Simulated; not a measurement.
Species: Cf2+. Configuration: [Rn] 5f9 7p1 (not the ground configuration). Method: scalar-relativistic Kohn-Sham, r2SCAN, spin-unpolarised, spherical densities, finite nucleus; meta-GGA in the generalised Kohn-Sham scheme; Fermi nuclear charge, rms radius 5.84 fm (estimated from 0.836 A^(1/3) + 0.57 fm); computed with a radial shooting solver on a logarithmic mesh with Libxc functionals.

X-ray form factor f0, the Fourier transform of the density (f0(0) = 96):

sin(theta)/lambda (1/angstrom),f0 (electrons)
0.05,94.796
0.1,91.750
0.15,87.756
0.2,83.287
0.25,78.615
0.3,74.013
0.4,65.758
0.5,59.023
0.6,53.498
0.8,44.813
1,38.270
1.25,32.014
1.5,26.995
2,19.533

Cost: the run behind this took 0.22 s (wall time) on one thread (processor not recorded).
